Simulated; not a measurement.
Species: Li. Configuration: 2s1 3s2 (not the ground configuration).

Calculated with a radial shooting solver on a logarithmic mesh with Libxc functionals: Dirac Kohn-Sham, BLYP, spin-unpolarised, spherical densities, finite nucleus; Fermi nuclear charge, rms radius 2.444 fm.

Energy parts (eV):
| part | energy |
|---|---|
| total | -42.221 |
| kinetic | 41.638 |
| electron-nucleus | -97.702 |
| Hartree | 25.118 |
| exchange-correlation | -11.275 |

Orbitals (lengths in bohr, moments of r in powers of bohr; <r^-3> diverges for s and p1/2; r(90%) holds 90 % of the orbital's charge):
orbital  occ.  eigenvalue (eV)  r(90%)  <r^2>  <r^4>  <r^-3>  small-component weight
2s1/2       1         -15.3667    3.13  4.916  41.28       -                2.79e-05
3s1/2       2          -2.4625    8.53  38.84   2280       -                6.41e-06

The highest occupied level is 3s1/2 at -2.462 eV. The density falls to 0.001 e/bohr^3 at r = 5.85 bohr. Summed over all electrons, <r^2> = 82.60 bohr^2, which gives a Langevin (diamagnetic) susceptibility term of -65.4 x 10^-6 cm^3/mol. The electron density at the nucleus is 1.33 e/bohr^3.

Empty levels of this run are not shown, since the potential may be unsettled where no density lies.

Run time: the calculation behind this took 0.45 s of wall time on one thread (processor not recorded).
